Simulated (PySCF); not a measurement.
**Broadened absorption spectrum of C3H7Ga**

Species: C3H7Ga.
Atom-mapped SMILES: `[CH2:1]=[C:2]([CH3:3])[GaH2:4]` (hydrogens: H5, H6 on C1; H7, H8, H9 on C3; H10, H11 on Ga4)

Geometry (PBE0-D3(BJ)/def2-SVP, Å), atoms numbered from 1 in this order:
```xyz
11
C3H7Ga angstrom
C     -0.2295    1.4969    0.0850
C     -0.0681    0.1638    0.0191
C     -1.2244   -0.7805    0.1815
Ga     1.7562   -0.4768   -0.3140
H      0.6096    2.1917   -0.0309
H     -1.2140    1.9554    0.2581
H     -1.0639   -1.4671    1.0292
H     -2.1753   -0.2486    0.3500
H     -1.3461   -1.4212   -0.7078
H      2.8957    0.6018   -0.4262
H      2.0653   -2.0131   -0.4695
```

The calculation used TDDFT PBE0/def2-SVPD, vertical, gas phase, core orbitals frozen in the response (PySCF 2.14.0, density-fitted response routines). Relativistic effects, spin–orbit coupling among them, are left out although an element past zinc is present.

Computed states:

```tsv
state	E (eV)	f
S1	4.66	0.0017
S2	5.14	0.086
S3	5.21	0.0041
S4	6.59	0.0037
S5	7.01	0.021
S6	7.23	0.021
S7	7.30	0.0009
S8	7.42	0.260
S9	7.50	0.0061
S10	7.64	0.0014
```

Each state is given a Gaussian of 0.5 eV full width at half maximum, with ε(max) = 2.175×10⁸ f / Δν̃ (Δν̃ the width in cm⁻¹). The width is an assumption, not a result. The curve ends short of the highest state used, and states not computed would add to its high-energy end.

(1) Give the broadened spectrum and its maxima.

(2) Coming from long wavelengths, where does ε first pass 100 L mol⁻¹ cm⁻¹?

(3) On this curve, what absorbance would a 10⁻⁵ mol/L sample give at 308 nm over a 1 cm path?

## Answers

(1) 
(E (eV), ε (L mol⁻¹ cm⁻¹)): (3.91, 0), (3.98, 1), (4.05, 2), (4.13, 4), (4.20, 9), (4.27, 18), (4.35, 37), (4.42, 63), (4.49, 109), (4.56, 191), (4.64, 375), (4.71, 676), (4.78, 1170), (4.85, 1885), (4.93, 2911), (5.00, 3827), (5.07, 4533), (5.15, 4829), (5.22, 4550), (5.29, 3848), (5.36, 2922), (5.44, 1869), (5.51, 1126), (5.58, 609), (5.65, 296), (5.73, 114), (5.80, 44), (5.87, 16), (5.95, 6), (6.02, 6), (6.09, 13), (6.16, 26), (6.24, 52), (6.31, 87), (6.38, 135), (6.45, 195), (6.53, 284), (6.60, 395), (6.67, 562), (6.74, 826), (6.82, 1320), (6.89, 2011), (6.96, 3060), (7.04, 4853)

Maxima: 241 nm (5.15 eV), ε about 4800, made up of S2 (96%) (ε in L mol⁻¹ cm⁻¹; maxima over ε = 5, shares over 10%). At its high-energy end, 7.04 eV, the curve is still rising (ε about 4900, from S5, S6 and S8).

(2) At about 277 nm (4.48 eV), 0.18 eV below S1.

(3) 308 nm is 4.025 eV, where ε is about 1.1 L mol⁻¹ cm⁻¹, so A = ε c l ≈ 1.1e-05 (Beer–Lambert, with the gas-phase spectrum and the assumed width).

All these states lie below the vertical ionisation energy of 9.64 eV (ΔSCF).

Cost: the TDDFT PBE0/def2-SVPD run behind this (11 atoms in its input) took 81 s (wall time) on one thread (processor not recorded).
